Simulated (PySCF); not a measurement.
**Computed data sheet: `[O+]#[C-]->[Ru]([Cl])([Cl])(<-[C-]#[O+])(<-[C-]#[O+])<-[C-]#[O+]` (trans-RuCl2(CO)4)**

trans-RuCl2(CO)4, C4Cl2O4Ru (singlet state).
Bonds: Ru1–Cl2, Ru1–Cl3, Ru1–C4, Ru1–C6, Ru1–C8, Ru1–C10, C4–O5, C6–O7, C8–O9, C10–O11.

**PBE0-D3(BJ)/def2-SVP geometry optimisation, gas phase, def2 core potentials past Kr (PySCF)**

```yaml
Point_group: D4h
Rotational_constants_A_B_C: 0.637, 0.631, 0.630 GHz
```

**CAM-B3LYP/def2-SVPD ground state, ΔSCF and vertical TDDFT (core frozen in the response) (PySCF)**

```yaml
Dipole_moment: 0.00 D by symmetry (numerical residue 0.01 D)
HOMO_energy: -8.91 eV
LUMO_energy: -1.73 eV
HOMO–LUMO_gap: 7.18 eV
Lowest_singlet_excitation: 3.57 eV (348 nm, f = 0.000 summed over 2 states within 0.01 eV)
Lowest_triplet_excitation_Tamm–Dancoff: 3.11 eV
Static_isotropic_polarisability: 121.2 au
Vertical_ionisation_energy: 9.50 eV
Vertical_electron_affinity: 1.10 eV
```

From PBE0/pcSseg-1 (def2-TZVP on Ru) ground state and GIAO shieldings (PySCF):

```yaml
Lowest_Mulliken_atomic_charge: -0.70 e on Ru1
Highest_Mulliken_atomic_charge: +0.47 e on C4/C6/C8/C10
13C_chemical_shifts_computed_TMS_as_zero_by_class: 208.8 (C4/C6/C8/C10) ppm
Mayer_bond_orders_between_heavy_atoms: Ru1–Cl2 0.95, Ru1–Cl3 0.95, Ru1–C4 0.83, Ru1–C6 0.83, Ru1–C8 0.83, Ru1–C10 0.83, C4–O5 2.36, C6–O7 2.36, C8–O9 2.36, C10–O11 2.36
```

Monoisotopic mass from the formula: 283.8217 u.

The rotational constants are those of a symmetric top whose three constants happen to lie close together. No computed singlet falls in the visible range (750 to 380 nm, 1.65 to 3.26 eV); S1 lies 0.31 eV above its blue end. With B = h/(8π²I), that is 505.379 GHz u Å² over I, the principal moments of inertia are 793.5, 801.3 and 802.0 u Å² (most abundant isotopes); the inertial defect Ic − Ia − Ib is -792.8 u Å² (zero for a rigid planar frame, negative otherwise). In wavenumbers S1 is 28800 cm⁻¹ (1 eV = 8065.54 cm⁻¹). −ε(LUMO) is 1.73 eV against a ΔSCF electron affinity of 1.10 eV. The polarisability is 17.95 Å³ as a volume (1 au = 0.148185 Å³). The principal polarisabilities are 119.6, 119.6 and 124.3 au; their mean is the isotropic value. From the two ΔSCF values, the fundamental gap I − A is 8.40 eV and the Mulliken electronegativity (I + A)/2 is 5.30 eV.

Atoms past krypton carry effective core potentials; spin–orbit coupling is left out. Atoms bound to Ru lack the heavy atom's spin–orbit term in their shielding, so their NMR values are less reliable.

Wall-clock times with 11 atoms in the input: PBE0/pcSseg-1 Ru:def2-TZVP NMR shielding, 2 min; PBE0-D3(BJ)/def2-SVP geometry optimisation, 5 min; TDDFT CAM-B3LYP/def2-SVPD, 9.7 min. They ran on one thread of Intel Xeon at 2.7 GHz. Each time covers all that its run computed. The hosts were shared, so the times are rough.
